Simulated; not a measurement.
Reactions of C$_{2}$H$_{7}$NO$_{2}$, SMILES `NCC(O)O`.

Computed with an electronic-structure code on PBE0-D4/def2-TZVP structures; ΔE is electronic, products minus reactants. CBS: MP2 limit from def2 TZ/QZ plus the TZ coupled-cluster correction, frozen cores. This one scheme is used for every species. Functionals use def2-TZVPP. Triplets are unrestricted, without spin–orbit coupling. Elements past krypton have def2 core potentials. For Br, Sb outer-core shells are correlated without core-valence functions, which leaves a few kJ/mol of doubt a bond. Scalar relativity is left out up to krypton. Each species was taken in one conformer, which may not be the lowest.

| reaction | ωB97X-V (kcal/mol) | ωB97M-V (kcal/mol) |
| --- | --- | --- |
| `NCC(O)O` → `NC(O)CO` | 5.6 | 5.7 |
| `NCC(O)O` → `OCNCO` | 9.2 | 9.7 |
| `NCC(O)O` + `NCN` → `NCNCN` + `OCO` | 11.2 | 11.8 |
| `NCC(O)O` + CH₄ → `CC(O)CN` + H₂O | 2.1 | 1.6 |
| `NCC(O)O` + `[NH2][SbH2]` → `OC(O)[NH][SbH2]` + CH₃NH₂ | 7.4 | 7.5 |
| `NCC(O)O` + SiH₄ → `OC(O)C[SiH3]` + NH₃ | -11.3 | -12.4 |
| `NCC(O)O` → `COC(N)O` | 7.2 | 7.7 |
| `NCC(O)O` + HBr → `OC(O)Br` + CH₃NH₂ | 11.7 | 11.6 |
| `NCC(O)O` → `NCOCO` | 15.1 | 15.8 |
| `NCC(O)O` → `[CH2]` (triplet) + `NC(O)O` | 103.7 | 101.6 |

**Question.** Give the CCSD(T)/CBS values in the same order. (Best estimate.)

**Answer.** The program gave: 5.4, 9.7, 11.6, -0.7, 7.8, -13.1, 8.4, 11.7, 16.2, 101.1 kcal/mol.

Largest T1 diagnostic: 0.013, for `[NH2][SbH2]`.

Wall times of runs on species here (2 to 14 atoms): PBE0-D4/def2-TZVPP single point (21 runs), 0.2 to 5.5 s each; CCSD(T)/def2-TZVPP single point (21 runs), 0.3 s to 6.1 min each. They ran on 2 to 4 threads of various AMD EPYC, Arm Neoverse and Intel Xeon processors (where recorded). Some hosts were shared, so the times are rough. The program was a development build.
